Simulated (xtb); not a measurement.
Al(H)(F)(Et) (C2H6AlF), SMILES [F][AlH][CH2]C. All values are semi-empirical tight-binding results from xtb (GFN2-xTB unless named), good for trends rather than for accurate numbers. Coordinates come from a GFN2-xTB optimisation. Other conformers were not sampled.

Optimised geometry:

Bond lengths (Å): Al1–H2 1.530, Al1–F3 1.650, Al1–C4 1.996, C4–C5 1.536, C4–H6 1.099, C4–H7 1.099, C5–H8 1.089, C5–H9 1.089, C5–H10 1.090. Angles (°): H2–Al1–F3 112.5, H2–Al1–C4 120.5, F3–Al1–C4 127.1, Al1–C4–C5 107.1, Al1–C4–H6 113.1, Al1–C4–H7 113.1, C5–C4–H6 109.4, C5–C4–H7 109.4, H6–C4–H7 104.8, C4–C5–H8 110.6, C4–C5–H9 110.6, C4–C5–H10 111.6, H8–C5–H9 107.3, H8–C5–H10 108.4, H9–C5–H10 108.4.

For metal compounds this method's bond lengths and energies can be far off.

Computed properties:
```
Property                                       Value
-------------------------------------  -------------
point group as xtb finds it                       Cs
orbital gap                                  4.24 eV
zero-point energy                      44.8 kcal/mol
G − E(el) at 298.15 K (modified RRHO)  25.7 kcal/mol
```

Computed atomic charges and the Wiberg bond orders between heavy atoms:
charges (e) Al1 0.41, H2 -0.13, F3 -0.25, C4 -0.16, C5 -0.10, H6 0.06, H7 0.06, H8 0.04, H9 0.04, H10 0.04. Bond orders Al1–F3 1.26, Al1–C4 1.02, C4–C5 1.00.
